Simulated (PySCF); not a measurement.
# Nuclear quadrupole coupling in NiCpCl(PH3)

Species: NiCpCl(PH3), C₅H₈ClNiP (singlet state).
Z-matrix (Å and degrees, PBE0-D3(BJ)/def2-SVP geometry), rows numbered from 1:
```
Ni
C   1  2.0558
C   2  1.4478  1   72.96
C   3  1.3948  1   70.94  2   119.42
C   4  1.4466  1   67.62  3   119.25
C   5  1.4114  1   73.13  4   117.22
H   2  1.0903  1  124.19  3   121.07
H   3  1.0889  1  124.96  2  -118.25
H   4  1.0885  1  123.65  3  -122.27
H   5  1.0892  1  121.60  4  -120.36
H   6  1.0879  1  124.29  2   119.77
Cl  1  2.1694  2  165.19  3   108.34
P   1  2.1328  2  106.38  3  -109.71
H  13  1.4160  1  116.32  2   130.78
H  13  1.4252  1  123.43  2     9.07
H  13  1.4157  1  116.44  2  -112.82
```

Field gradients from the PBE0/pcSseg-1 (pcSseg-2 on Ni) density (PySCF, non-relativistic), principal values in atomic units, ordered |Vxx| ≤ |Vyy| ≤ |Vzz|:

```tsv
atom	Vxx	Vyy	Vzz
Ni1	1.4544	1.7234	-3.1778
Cl12	-0.9532	-1.1273	2.0805
```

Problem. Find the asymmetry η = (Vxx − Vyy)/Vzz and the couplings χ = eQV/h (234.96 MHz × Q in barn × V in au), with Q(61Ni) = 0.162 b, Q(35Cl) = −0.0817 b.

Solution. 
```
atom                     environment  nucleus     η  χzz (MHz)  χxx (MHz)  χyy (MHz)
 Ni1  nickel bonded to 5 C, Cl and P     61Ni  0.08     -121.0       55.4       65.6
Cl12           chlorine bonded to Ni     35Cl  0.08     -39.94      18.30      21.64
```

Problem. What is Vzz at Cl12 in SI units (1 au = 9.71736 × 10²¹ V/m²)?

Solution. 2.0805 au = 20.217 × 10²¹ V/m².

Were the hydrogens deuterons (Q(2H) = 0.00286 b), χzz would run from 112 kHz (H15) to 213 kHz (H11).

Isolated species at its PBE0-D3(BJ)/def2-SVP geometry, gas phase. The small basis limits the accuracy of the gradients. Field gradients at transition-metal nuclei can change strongly with the functional.

These values come from a run that also computed NMR shieldings. The run took 14 min wall (grids of density and orbitals included) on one thread of an Intel Xeon at 2.50 GHz, no GPU, shared host with 64 logical CPUs at a one-minute load of 59, and the process peaked at 1.4 GiB of memory.
